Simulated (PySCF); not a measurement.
## NMR problem set

Computational details: structure optimised with GFN2-xTB, PBE0/pcSseg-1 with gauge-including orbitals, in PySCF (single conformer, relativity neglected, in vacuum, fast rotation and ring inversion assumed for equivalent nuclei).

Scale: 1H (31.72 ppm) and 13C (186.93 ppm) vs TMS (reference shieldings calculated alike). Splittings of carbon signals by F and P are missing where no couplings were computed. Where no couplings were computed, multiplicities follow the n + 1 count of equivalent neighbours, and m marks all less simple cases (inequivalent or close neighbours, rings, F or P nearby). Shifts are as computed. Against solution values, carbons near 30 ppm lie about +3 ppm off and those near 130 ppm about +5 ppm. Of 1211 compounds with measured shifts, 218 miss one by over three times the rms of a fit or turn the order of signals round; such compounds aren't used in these exercises.

Problem. C9H8O. 1H NMR (500 MHz, computed): δ 7.53 (m, 1H), 7.46 (m, 1H), 7.24 (d, 1H), 7.01 (s, 1H), 3.93 (s, 3H), 2.76 (s, 1H). 13C{1H} NMR (computed): δ 166.5 (C), 134.9 (CH), 131.4 (CH), 127.6 (C), 124.7 (CH), 117.7 (CH), 89.6 (C), 86.6 (CH), 55.7 (CH3). What is it?

Solution. `C#Cc1cccc(OC)c1`. The formula gives 6 degrees of unsaturation (1 ring in the answer). 9 carbon signals for 9 carbons: no two carbons are equivalent. Carbon types of the structure: 3 × C, 5 × CH, 1 × CH3, which accounts for all hydrogens. δC 166.5: aromatic carbon bearing oxygen; σ withdrawal by the attached heteroatom moves it downfield of the ring CH carbons. δC 134.9, 131.4, 124.7, 117.7: aromatic CH. δC 89.6: alkyne carbon; sp carbons lie upfield of alkene carbons because the cylindrical π system leaves one tensor component strongly shielded. δC 86.6: terminal alkyne carbon; the triple bond shields along its axis, which puts it between sp3 and sp2 carbons.

The shifts were computed for this structure.

Problem. C4H8F2Si. 1H NMR (400 MHz, computed): δ 6.16 (m, 1H), 4.83 (m, 1H), 4.79 (m, 1H), 2.58 (m, 1H), 2.53 (m, 1H), 2.09 (m, 1H), 1.57 (m, 1H), 1.37 (m, 1H). 13C{1H} NMR (computed): δ 127.7 (CH), 33.8 (CH), 23.7 (CH2), 7.3 (CH2). What is it?

Solution. SMILES FC(F)[C@@H]1CC[SiH2]1. Rings plus π bonds: 1 (1 ring in the answer). 4 carbon signals for 4 carbons: no two carbons are equivalent. Carbon types of the structure: 2 × CH, 2 × CH2, leaving 2 H on heteroatoms. δC 127.7: sp3 CH bonded to 2 F; 2 electronegative neighbours deshield it. δC 23.7: sp3 CH2 in a ring; a saturated carbon with 2 carbon neighbours and no heteroatom attached. δC 7.3: sp3 CH2 bonded to Si; an electropositive neighbour leaves it electron-rich and shielded. δH 6.16: hydrogen on an sp3 CH bonded to 2 F; its carbon carries F, which withdraws density.

The data come from this structure; uniqueness wasn't tested.

Of two timed runs behind this (PBE0/pcSseg-1 NMR shielding; inputs of 15 to 18 atoms), the shorter took 39 s of wall time and the longer 2.4 min, on one thread of Arm Neoverse N1 or Intel Xeon at 2.5 GHz. The hosts were shared with other jobs, which can slow a run.
